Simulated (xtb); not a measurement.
xtb input (GFN1-xTB):

```bash
xtb mol.xyz --gfn 1 --sp --chrg 1 --uhf 1
```
mol.xyz:
```
5

Li    -1.20992950    -0.69939566    -1.04594388
C      0.37372186     0.21602865     0.32307013
H      0.76040696    -0.71883287     0.71460086
H     -0.30744477     0.79479214     0.93775102
H      0.93449518     0.72605576    -0.45294105
```

Output:

```
-----------------------------------------------------------
     |                   =====================                   |
     |                           x T B                           |
     |                   =====================                   |
     |                         S. Grimme                         |
     |          Mulliken Center for Theoretical Chemistry        |
     |                    University of Bonn                     |
      -----------------------------------------------------------

   xtb is free software: you can redistribute it and/or modify it under
   the terms of the GNU Lesser General Public License as published by
   the Free Software Foundation, either version 3 of the License, or
   (at your option) any later version.

   xtb is distributed in the hope that it will be useful,
   but WITHOUT ANY WARRANTY; without even the implied warranty of
   MERCHANTABILITY or FITNESS FOR A PARTICULAR PURPOSE.  See the
   GNU Lesser General Public License for more details.

   Cite this work as:
   * C. Bannwarth, E. Caldeweyher, S. Ehlert, A. Hansen, P. Pracht,
     J. Seibert, S. Spicher, S. Grimme, WIREs Comput. Mol. Sci., 2020, 11,
     e01493. DOI: 10.1002/wcms.1493

   for GFN2-xTB:
   * C. Bannwarth, S. Ehlert and S. Grimme., J. Chem. Theory Comput., 2019,
     15, 1652-1671. DOI: 10.1021/acs.jctc.8b01176
   for GFN1-xTB:
   * S. Grimme, C. Bannwarth, P. Shushkov, J. Chem. Theory Comput., 2017,
     13, 1989-2009. DOI: 10.1021/acs.jctc.7b00118
   for GFN0-xTB:
   * P. Pracht, E. Caldeweyher, S. Ehlert, S. Grimme, ChemRxiv, 2019, preprint.
     DOI: 10.26434/chemrxiv.8326202.v1
   for GFN-FF:
   * S. Spicher and S. Grimme, Angew. Chem. Int. Ed., 2020, 59, 15665-15673.
     DOI: 10.1002/anie.202004239

   for ALPB and GBSA implicit solvation:
   * S. Ehlert, M. Stahn, S. Spicher, S. Grimme, J. Chem. Theory Comput.,
     2021, 17, 4250-4261. DOI: 10.1021/acs.jctc.1c00471

   for ddCOSMO and CPCM-X implicit solvation:
   * M. Stahn, S. Ehlert, S. Grimme, J. Phys. Chem. A,
     2023, XX, XXXX-XXXX. DOI: 10.1021/acs.jpca.3c04382

   for DFT-D4:
   * E. Caldeweyher, C. Bannwarth and S. Grimme, J. Chem. Phys., 2017,
     147, 034112. DOI: 10.1063/1.4993215
   * E. Caldeweyher, S. Ehlert, A. Hansen, H. Neugebauer, S. Spicher,
     C. Bannwarth and S. Grimme, J. Chem. Phys., 2019, 150, 154122.
     DOI: 10.1063/1.5090222
   * E. Caldeweyher, J.-M. Mewes, S. Ehlert and S. Grimme, Phys. Chem. Chem. Phys.
     2020, 22, 8499-8512. DOI: 10.1039/D0CP00502A

   for sTDA-xTB:
   * S. Grimme and C. Bannwarth, J. Chem. Phys., 2016, 145, 054103.
     DOI: 10.1063/1.4959605

   in the mass-spec context:
   * V. Asgeirsson, C. Bauer and S. Grimme, Chem. Sci., 2017, 8, 4879.
     DOI: 10.1039/c7sc00601b
   * J. Koopman and S. Grimme, ACS Omega 2019, 4, 12, 15120-15133.
     DOI: 10.1021/acsomega.9b02011

   for metadynamics refer to:
   * S. Grimme, J. Chem. Theory Comput., 2019, 155, 2847-2862
     DOI: 10.1021/acs.jctc.9b00143

   for SPH calculations refer to:
   * S. Spicher and S. Grimme, J. Chem. Theory Comput., 2021, 17, 1701-1714
     DOI: 10.1021/acs.jctc.0c01306

   for ONIOM refer to:
   * C. Plett, A. Katbashev, S. Ehlert, S. Grimme, M. Bursch,
     Phys. Chem. Chem. Phys., 2023, 25, 17860-17868. DOI: 10.1039/D3CP02178E

   for DIPRO refer to:
   * J. Kohn, N. Gildemeister, S. Grimme, D. Fazzi, A. Hansen,
     J. Chem. Phys., 2023, just accepted.

   for PTB refer to:
   * S. Grimme, M. Mueller, A. Hansen, J. Chem. Phys., 2023, 158, 124111.
     DOI: 10.1063/5.0137838

   with help from (in alphabetical order)
   P. Atkinson, C. Bannwarth, F. Bohle, G. Brandenburg, E. Caldeweyher
   M. Checinski, S. Dohm, S. Ehlert, S. Ehrlich, I. Gerasimov, C. Hölzer
   A. Katbashev, J. Kohn, J. Koopman, C. Lavigne, S. Lehtola, F. März, M. Müller,
   F. Musil, H. Neugebauer, J. Pisarek, C. Plett, P. Pracht, F. Pultar,
   J. Seibert, P. Shushkov, S. Spicher, M. Stahn, M. Steiner, T. Strunk,
   J. Stückrath, T. Rose, and J. Unsleber

   ID    Z sym.   atoms
    1    3 Li     1
    2    6 C      2
    3    1 H      3-5

           -------------------------------------------------
          |                Calculation Setup                |
           -------------------------------------------------

           -------------------------------------------------
          |                 G F N 1 - x T B                 |
           -------------------------------------------------

        Reference                      10.1021/acs.jctc.7b00118
      * Hamiltonian:
        H0-scaling (s, p, d)           1.850000    2.250000    2.000000
        zeta-weighting                 0.000000
      * Dispersion:
        s8                             2.400000
        a1                             0.630000
        a2                             5.000000
        s9                             0.000000
      * Repulsion:
        kExp                           1.500000
        rExp                           1.000000
      * Coulomb:
        alpha                          2.000000
        third order                    atomic
        anisotropic                    false
      * Halogen bond correction:
        rad-scale                      1.300000
        damping                        0.440000

          ...................................................
          :                      SETUP                      :
          :.................................................:
          :  # basis functions                  14          :
          :  # atomic orbitals                  14          :
          :  # shells                           10          :
          :  # electrons                         7          :
          :  # halogen bonds                     0          :
          :  max. iterations                   250          :
          :  Hamiltonian                  GFN1-xTB          :
          :  restarted?                      false          :
          :  GBSA solvation                  false          :
          :  PC potential                    false          :
          :  electronic temp.          300.0000000     K    :
          :  accuracy                    1.0000000          :
          :  -> integral cutoff          0.2500000E+02      :
          :  -> integral neglect         0.1000000E-07      :
          :  -> SCF convergence          0.1000000E-05 Eh   :
          :  -> wf. convergence          0.2000000E-04 e    :
          :  Broyden damping             0.4000000          :
          :  net charge                          1          :
          :  unpaired electrons                  1          :
          ...................................................

 iter      E             dE          RMSdq      gap      omega  full diag
   1     -3.5623339 -0.356233E+01  0.589E+00    2.00       0.0  T
   2     -3.5897763 -0.274424E-01  0.385E+00    3.31       1.0  T
   3     -3.5899833 -0.206929E-03  0.113E+00    3.10       1.0  T
   4     -3.5899947 -0.114311E-04  0.721E-02    3.13       1.0  T
   5     -3.5900013 -0.659032E-05  0.138E-02    3.16       3.2  T
   6     -3.5900021 -0.806369E-06  0.104E-03    3.15      43.0  T
   7     -3.5900021 -0.436465E-08  0.116E-04    3.15     386.2  T
   8     -3.5900021 -0.425731E-10  0.986E-06    3.15    4536.6  T

   *** convergence criteria satisfied after 8 iterations ***

         #    Occupation            Energy/Eh            Energy/eV
      -------------------------------------------------------------
         1        2.0000           -0.8381818             -22.8081
         2        2.0000           -0.7424836             -20.2040
         3        2.0000           -0.7424836             -20.2040
         4        1.0000           -0.6103237             -16.6078 (HOMO)
         5                         -0.4944712             -13.4552 (LUMO)
         6                         -0.4078932             -11.0993
         7                         -0.4078932             -11.0993
         8                         -0.3610408              -9.8244
         9                         -0.2415496              -6.5729
       ...                                ...                  ...
        14                          0.1348894               3.6705
      -------------------------------------------------------------
                  HL-Gap            0.1158525 Eh            3.1525 eV
             Fermi-level           -0.6144005 Eh          -16.7187 eV

 SCC (total)                   0 d,  0 h,  0 min,  0.004 sec
 SCC setup                      ...        0 min,  0.000 sec (  3.632%)
 Dispersion                     ...        0 min,  0.000 sec (  1.608%)
 classical contributions        ...        0 min,  0.000 sec (  0.728%)
 integral evaluation            ...        0 min,  0.001 sec ( 17.939%)
 iterations                     ...        0 min,  0.001 sec ( 35.459%)
 molecular gradient             ...        0 min,  0.001 sec ( 35.667%)
 printout                       ...        0 min,  0.000 sec (  4.531%)

         :::::::::::::::::::::::::::::::::::::::::::::::::::::
         ::                     SUMMARY                     ::
         :::::::::::::::::::::::::::::::::::::::::::::::::::::
         :: total energy              -3.538206091527 Eh    ::
         :: gradient norm              0.011065779496 Eh/a0 ::
         :: HOMO-LUMO gap              3.152505800692 eV    ::
         ::.................................................::
         :: SCC energy                -3.590002082348 Eh    ::
         :: -> electrostatic           0.114056399712 Eh    ::
         :: repulsion energy           0.052447443110 Eh    ::
         :: dispersion energy         -0.000651452290 Eh    ::
         :: halogen bond corr.         0.000000000000 Eh    ::
         :: add. restraining           0.000000000000 Eh    ::
         :: total charge               1.000000000000 e     ::
         :::::::::::::::::::::::::::::::::::::::::::::::::::::

           -------------------------------------------------
          |                Property Printout                |
           -------------------------------------------------

    * Orbital Energies and Occupations

         #    Occupation            Energy/Eh            Energy/eV
      -------------------------------------------------------------
         1        2.0000           -0.8381818             -22.8081
         2        2.0000           -0.7424836             -20.2040
         3        2.0000           -0.7424836             -20.2040
         4        1.0000           -0.6103237             -16.6078 (HOMO)
         5                         -0.4944712             -13.4552 (LUMO)
         6                         -0.4078932             -11.0993
         7                         -0.4078932             -11.0993
         8                         -0.3610408              -9.8244
         9                         -0.2415496              -6.5729
        10                         -0.2415496              -6.5729
        11                         -0.0745517              -2.0287
        12                          0.1145385               3.1168
        13                          0.1145385               3.1168
        14                          0.1348894               3.6705
      -------------------------------------------------------------
                  HL-Gap            0.1158525 Eh            3.1525 eV
             Fermi-level           -0.6144005 Eh          -16.7187 eV

  Mulliken/CM5 charges         n(s)   n(p)   n(d)
     1Li    0.72687  0.75048   0.107  0.166  0.000
     2C    -0.04678 -0.21692   1.081  2.965  0.000
     3H     0.10664  0.15548   0.893  0.000  0.000
     4H     0.10664  0.15548   0.893  0.000  0.000
     5H     0.10664  0.15548   0.893  0.000  0.000

Wiberg/Mayer (AO) data.
largest (>0.10) Wiberg bond orders for each atom
Note: The following floating-point exceptions are signalling: IEEE_DENORMAL
normal termination of xtb

 ---------------------------------------------------------------------------
     #   Z sym  total        # sym  WBO       # sym  WBO       # sym  WBO
 ---------------------------------------------------------------------------
     1   3 Li   0.503 --     2 C    0.373
     2   6 C    3.206 --     5 H    0.944     3 H    0.944     4 H    0.944
                             1 Li   0.373
     3   1 H    0.988 --     2 C    0.944
     4   1 H    0.988 --     2 C    0.944
     5   1 H    0.988 --     2 C    0.944
 ---------------------------------------------------------------------------

Topologies differ in total number of bonds
Writing topology from bond orders to xtbtopo.mol

 dipole moment from electron density (au)
     X       Y       Z
  -1.7794  -1.0286  -1.5382  total (Debye):    6.525

           -------------------------------------------------
          | TOTAL ENERGY               -3.538206091527 Eh   |
          | GRADIENT NORM               0.011065779496 Eh/α |
          | HOMO-LUMO GAP               3.152505800692 eV   |
           -------------------------------------------------

------------------------------------------------------------------------
------------------------------------------------------------------------
 total:
 SCF:
```
